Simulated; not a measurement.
Breaking a bond: SiC, singlet (an excited spin state: the ground state is a triplet).

RHF/cc-pVDZ; RMP2 = MP2 on RHF/cc-pVDZ, frozen core; RKS-PBE = unnamed code with restricted PBE/cc-pVDZ; RKS-PBE0 = restricted PBE0/cc-pVDZ; FCI = full CI/cc-pVDZ, frozen core run with an electronic-structure code.

All curves are set to zero at 1.70 Å and compared with full CI in the same basis at 1.70, 1.78, 1.83, 1.90, 1.96, 2.03, 2.13, 2.25, 2.37, 2.55, 2.74, 3.02, 3.29 Å.

Order the methods by the spread of their error (largest minus smallest) over these points.

RKS-PBE has the smallest spread and RMP2 the largest. In order (kcal/mol): RKS-PBE 28.30, RHF 37.82, RKS-PBE0 45.85, RMP2 68.26.

Errors against full CI at some of the points (kcal/mol):

| method | 2.13 Å | 2.55 Å | 3.29 Å |
|---|---|---|---|
| RKS-PBE | 1.0 | 6.2 | 28.3 |
| RHF | -1.1 | 21.6 | 27.8 |
| RKS-PBE0 | -3.7 | 7.9 | 39.2 |
| RMP2 | -17.6 | 2.1 | 50.1 |

The scan ran from 1.35 to 6.35 Å; beyond the distances shown full CI changes its symmetry label. The restricted form behind RHF, RMP2, RKS-PBE, RKS-PBE0 keeps the bonding electrons paired and can't separate into open-shell fragments. The RHF curve does not follow one configuration throughout: it changes solution between 1.63 and 1.70 Å, just short of the common zero (RMP2 has two minima, at 1.56 and 1.90 Å), and other RHF solutions exist at 2.25 to 2.55 Å. The RHF and RMP2 errors therefore reflect which configuration the reference takes as well as the breaking of the bond. The T1 diagnostic of CCSD on the restricted reference of RMP2 exceeds 0.045 at 1.35 to 1.63, 2.55 to 3.29 Å. Also computed but left out beside FCI, since their determinant holds another spin at the minimum (<S²> over 0.7 above the pure value): UHF, UMP2, UCCSD, UCCSD(T), UCCSDT, UCCSDT(Q), UKS-PBE, UKS-PBE0, UKS-B3LYP/6-31G*, UKS-B3LYP/3-21G, UHF/LANL2DZ, UKS-B3LYP/6-311+G**.
